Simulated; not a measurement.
# Two structures, one formula

Two relaxed structures of C2H4BN, closed shell (PBE0-D4/def2-TZVP; forces vanish, vibrations not checked).

A:

```
8
angstrom
B -0.7160 1.2005 -0.4355
N -0.0481 0.0805 -0.0293
C 1.0868 -0.6133 0.5160
C 0.0751 -1.3348 0.1907
H -1.8243 1.0723 -0.8712
H -0.1618 2.2577 -0.3367
H 2.0738 -0.4188 0.8944
H -0.4855 -2.2440 0.0716
```

B:

```xyz
8
angstrom
B -0.0795 0.1334 -0.0484
N -0.7604 1.2748 -0.4624
C 1.0946 -0.5722 0.5142
C 0.0376 -1.3259 0.1743
H -1.6907 1.2481 -0.8379
H -0.3629 2.1949 -0.4110
H 2.0814 -0.7185 0.9335
H -0.2378 -2.3724 0.1878
```

Program: an electronic-structure code. Basis: def2-TZVPP. Cores are frozen in the correlated methods. B3LYP uses VWN-RPA correlation.

Q: Which structure is lower at CCSD(T), and by how much? (Judge from chemistry; the value comes from the calculation.)

A: By the calculation: B, by 2.952 eV (electronic energy, against the other). By their contacts, A is C₂H₄BN ([BH2][N]1[CH][CH]1) and B is C₂H₄BN ([NH2][B]1[CH][CH]1).

All methods give the same order:

```csv
method,E(B) − E(A) (eV)
PBE-D4,-2.811
r2SCAN-D4,-3.008
PBE0-D4,-3.010
B3LYP-D4,-2.929
wB97M-V,-3.046
HF,-3.326
MP2,-3.038
CCSD,-3.026
CCSD(T),-2.952
```

The T1 diagnostic stays at or below 0.015. The restricted Hartree–Fock reference is unstable towards an unrestricted one at one or more of these structures.

Labels in which every atom is bracketed show which atoms are joined, not bond orders.

For scale, one of the runs: CCSD(T)/def2-TZVPP, 180 basis functions, launched by `dft run in.yaml --threads 2 --pin off --events-out ev --progress --plain --max-ram 4352MiB`. Time: 59 s of wall clock on 2 CPU threads of an Arm Neoverse N1; the host was shared. Peak host memory: 1.8 GiB.
